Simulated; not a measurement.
All-electron atom: Rn73+ in [Ne] 3s2 3p1.

All-electron calculation, non-relativistic Kohn-Sham, LB94 model potential, spin-polarised, spherical densities, point nucleus; open shells are filled with parallel spins first (spin-orbit coupling, left out, can overturn this in heavy ions); relativity is left out, which matters for an element this heavy. Program: a radial shooting solver on a logarithmic mesh with Libxc functionals.

Energy parts (hartree):
| part | energy |
|---|---|
| kinetic | 15059.4705 |
| electron-nucleus | -31058.6979 |
| Hartree | 1108.4953 |
(The LB94 potential has no energy functional, so no total or exchange-correlation energy is given.)

Orbitals (lengths in bohr, moments of r in powers of bohr; <r^-3> diverges for s and p1/2):
orbital  occ.  eigenvalue (hartree)      <r^2>  <r^-3>
1s up       1             -3458.261  0.0004123       -
1s down     1             -3458.264  0.0004123       -
2s up       1             -780.3109   0.006186       -
2s down     1             -780.3251   0.006188       -
2p up       3             -764.3832   0.004537   23450
2p down     3             -764.2864   0.004540   23430
3s up       1             -329.4696    0.03262       -
3s down     1             -329.0415    0.03260       -
3p up       1             -323.6447    0.02918    6373
3p down     0             -323.3067    0.02914    6400

The highest occupied level is 3p up at -8806.8 eV. The electron density at the nucleus is 4.586e+05 e/bohr^3.

The calculation behind this needed 0.1 s of wall time on one thread (processor not recorded).
